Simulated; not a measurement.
Fractional charge and spin in the 7p shell of livermorium: the spin-up occupation runs from 1 to 2 and the spin-down occupation from 1 to 2; the fullest corner is Lv, [Rn] 5f14 6d10 7s2 7p(up 2, down 2). Calculated with a radial shooting solver on a logarithmic mesh with Libxc functionals: scalar-relativistic Kohn-Sham, PBE, spin-polarised, spherical densities, finite nucleus; Fermi nuclear charge, rms radius of each element as measured or else 0.836 A^(1/3) + 0.57 fm. Energy (eV) above the fullest corner. The planes named below are the two flat planes that join the four corners, with an edge along up + down = one added electron.

\begin{tabular}{lrrrrr}
down \ up & 1 & 1.25 & 1.5 & 1.75 & 2 \\ \hline
1 & 24.317 & 19.642 & 15.432 & 11.679 & 8.375 \\
1.25 & 19.642 & 15.475 & 11.763 & 8.496 & 5.667 \\
1.5 & 15.432 & 11.763 & 8.537 & 5.745 & 3.376 \\
1.75 & 11.679 & 8.496 & 5.745 & 3.413 & 1.491 \\
2 & 8.375 & 5.667 & 3.376 & 1.491 & 0.000 \\
\end{tabular}

Corners above the fullest one (they belong to Lv+ and the next ion): (up 2, down 1) 8.375 eV, (up 1, down 2) 8.375 eV, (up 1, down 1) 24.317 eV. With half an added electron in each spin the energy lies 0.161 eV from the planes, and with half an added electron in spin up alone -0.915 eV. The planes are only a guide here: the flat-plane condition holds for ground states with one frontier orbital, while this shell is degenerate and averaged over m.

Run times: 15 timed runs behind this took 0.41 to 3.6 s of wall time each (median 0.42 s), on one thread (processor not recorded).
